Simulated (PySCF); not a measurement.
## Adding and removing an electron: At2

RHF-MP2; PySCF, scalar-relativistic core potentials, basis sets At def2-SVP with ECP60. Neutral (RHF): singlet (closed shell), Re = 2.903 Å, ωe = 156 cm⁻¹, De = 1.41 eV.

At₂⁺ (UHF): doublet (π ↑), Re = 2.833 Å, ωe = 166 cm⁻¹, De = 2.14 eV to At⁺ + At. The energies at the minima are -522.93452 hartree for At2 and -522.60876 for At₂⁺.

Question: Work out the adiabatic ionisation energy, without and with harmonic zero-point energies (1 hartree = 27.2114 eV, 1 eV = 8065.5 cm⁻¹), and the change of the bond length.

Answer: At MP2: 0.32576 hartree = 8.864 eV between the minima; the zero-point term (166.0 − 156.0)/2 cm⁻¹ = +0.001 eV makes it 8.865 eV. Re changes by -7.0 pm against the neutral. The electron leaves a π orbital, and the shorter bond of the ion fits an antibonding orbital, or a change in how ionic the bond is.

Correlated steps freeze 8 core orbitals. Correlated levels converge slowly with the basis: in double zeta they bind strong bonds too weakly, by up to about 1 eV, and carry superposition errors of some tenths. Spin–orbit coupling is left out, which matters for elements this heavy, above all for dissociation energies. Where the molecule has an RHF reference, its open-shell atoms are computed with UHF. States were picked by a PBE0 search and need not be the measured ground states.

Neutral and ion stand on different kinds of reference determinant, which adds to the error of the difference.
